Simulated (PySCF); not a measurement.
These 6 structures share the formula C4H9BN2. Method: PySCF 2.14.0, PBE0-D3(BJ)/def2-SVP geometry optimisation, gas phase. Energies are electronic, without zero-point or thermal terms, for one conformer each. No frequencies were run at this level. Point groups hold within 0.08 Å.

Question: Rank from lowest to highest electronic energy at this level (kcal/mol).
A. `C#CB(N)N(C)C`
B. `[CH2:1]=[CH:2][N:3]1[BH:4][NH:5][CH2:6][CH2:7]1` with C1–C2–N3–B4 179°
C. `[CH2:1]=[C:2]([C:3]#[N:4])[CH2:5][BH2-:6][NH3+:7]` with C1–C2–C5–B6 -118°, C2–C5–B6–N7 -73°
D. `[CH:1]#[C:2][B:3]([NH2:4])[NH:5][CH2:6][CH3:7]` with C2–B3–N5–C6 -3°, B3–N5–C6–C7 -108°
E. `[CH2:1]=[CH:2][B@H-:3]([C:4]#[N:5])[NH2+:6][CH3:7]` with C1–C2–B3–C4 120°, C2–B3–N6–C7 -179°
F. `[CH2:1]=[CH:2][C@@H:3]1[CH2:4][NH:5][BH:6][NH:7]1` with C1–C2–C3–C4 -123°

Answer: B (0.0), F (4.5), D (16.7), A (24.0), E (40.5), C (46.2).

| SMILES | E (Eh) | E rel (kcal/mol) | dipole (D) | point group | A, B, C (MHz) |
| --- | --- | --- | --- | --- | --- |
| C=CN1BNCC1 | -291.69761 | 0.0 | 2.31 | – | 6787, 1933, 1533 |
| C=C[C@@H]1CNBN1 | -291.69044 | 4.5 | 1.07 | C1 | 6364, 1858, 1578 |
| C#CB(N)NCC | -291.67105 | 16.7 | 1.50 | C1 | 3364, 1780, 1258 |
| C#CB(N)N(C)C | -291.65943 | 24.0 | 1.35 | near Cs | 3860, 2013, 1346 |
| C=C[B@H-](C#N)[NH2+]C | -291.63312 | 40.5 | 6.73 | C1 | 2988, 2075, 1336 |
| C=C(C#N)C[BH2-][NH3+] | -291.62400 | 46.2 | 2.23 | C1 | 3379, 2218, 1445 |

Q: How do the relative energies change in single points at CAM-B3LYP/pcSseg-1 (no added dispersion term) on the same geometries?

A: 
```json
{"SMILES": "C=CN1BNCC1", "PBE0-D3(BJ)/def2-SVP (kcal/mol)": "0.0", "CAM-B3LYP/pcSseg-1 (kcal/mol)": "0.0", "shift": "0.0"}
{"SMILES": "C=C[C@@H]1CNBN1", "PBE0-D3(BJ)/def2-SVP (kcal/mol)": "4.5", "CAM-B3LYP/pcSseg-1 (kcal/mol)": "3.3", "shift": "-1.2"}
{"SMILES": "C#CB(N)NCC", "PBE0-D3(BJ)/def2-SVP (kcal/mol)": "16.7", "CAM-B3LYP/pcSseg-1 (kcal/mol)": "8.7", "shift": "-8.0"}
{"SMILES": "C#CB(N)N(C)C", "PBE0-D3(BJ)/def2-SVP (kcal/mol)": "24.0", "CAM-B3LYP/pcSseg-1 (kcal/mol)": "16.0", "shift": "-8.0"}
{"SMILES": "C=C[B@H-](C#N)[NH2+]C", "PBE0-D3(BJ)/def2-SVP (kcal/mol)": "40.5", "CAM-B3LYP/pcSseg-1 (kcal/mol)": "32.2", "shift": "-8.3"}
{"SMILES": "C=C(C#N)C[BH2-][NH3+]", "PBE0-D3(BJ)/def2-SVP (kcal/mol)": "46.2", "CAM-B3LYP/pcSseg-1 (kcal/mol)": "41.5", "shift": "-4.7"}
```

Each column counts from its own lowest isomer. The order is unchanged; the largest shift is 8.3 kcal/mol.

Wall-clock times with 16 atoms in the input: CAM-B3LYP/pcSseg-1 NMR shielding (6 runs), 14 to 42 s each; PBE0-D3(BJ)/def2-SVP geometry optimisation (6 runs), 38 to 85 s each. They ran on one thread of various AMD EPYC, Arm Neoverse and Intel Xeon processors. This isn't a like-for-like benchmark. The hosts were shared with other jobs.
